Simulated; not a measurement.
Species: Ge I. Configuration: [Ar] 3d9 4s2 4p2 4f1 (not the ground configuration).

Method: scalar-relativistic Kohn-Sham, TASK exchange with Perdew-Wang LDA correlation, spin-polarised, spherical densities, finite nucleus; open shells are filled with parallel spins first; meta-GGA in the generalised Kohn-Sham scheme; Fermi nuclear charge, rms radius 4.0742 fm; computed with a radial shooting solver on a logarithmic mesh with Libxc functionals.

Energy parts (eV):
| part | energy |
|---|---|
| total | -57065.421 |
| kinetic | 58084.086 |
| electron-nucleus | -137019.067 |
| Hartree | 24002.341 |
| exchange-correlation | -2132.781 |

Orbitals (lengths in bohr, moments of r in powers of bohr; <r^-3> diverges for s and p1/2; r(max) is where P^2 peaks):
orbital,occ.,eigenvalue (eV),r(max),<r^-3>,<1/r>,<r^2>
1s up,1,-11013.87,0.03074,-,32.35,0.002983
1s down,1,-11013.73,0.03074,-,32.35,0.002983
2s up,1,-1408.386,0.1762,-,7.110,0.05222
2s down,1,-1406.999,0.1761,-,7.114,0.05216
2p up,3,-1232.518,0.1412,993.3,6.961,0.04150
2p down,3,-1231.413,0.1412,994.4,6.965,0.04144
3s up,1,-194.6519,0.5413,-,2.304,0.4443
3s down,1,-192.8114,0.5419,-,2.298,0.4455
3p up,3,-139.9707,0.5411,138.7,2.155,0.4815
3p down,3,-138.0358,0.5419,137.7,2.150,0.4827
3d up,5,-49.8052,0.4975,15.15,1.844,0.6181
3d down,4,-47.4989,0.4994,15.11,1.842,0.6151
4s up,1,-23.6664,1.658,-,0.6804,4.294
4s down,1,-20.4330,1.657,-,0.6836,4.309
4p up,2,-13.1422,1.932,10.48,0.5674,5.994
4f up,1,-0.2336,21.73,0.0002047,0.05208,483.8

The highest occupied level is 4f up at -0.234 eV. The electron density at the nucleus is 3.21e+04 e/bohr^3 (large components only). Spin moment in Bohr magnetons: 4.

Empty levels of this run are not shown, since the potential may be unsettled where no density lies.

Time and hardware: the run behind this took 2.4 s (wall time) on one thread (processor not recorded).
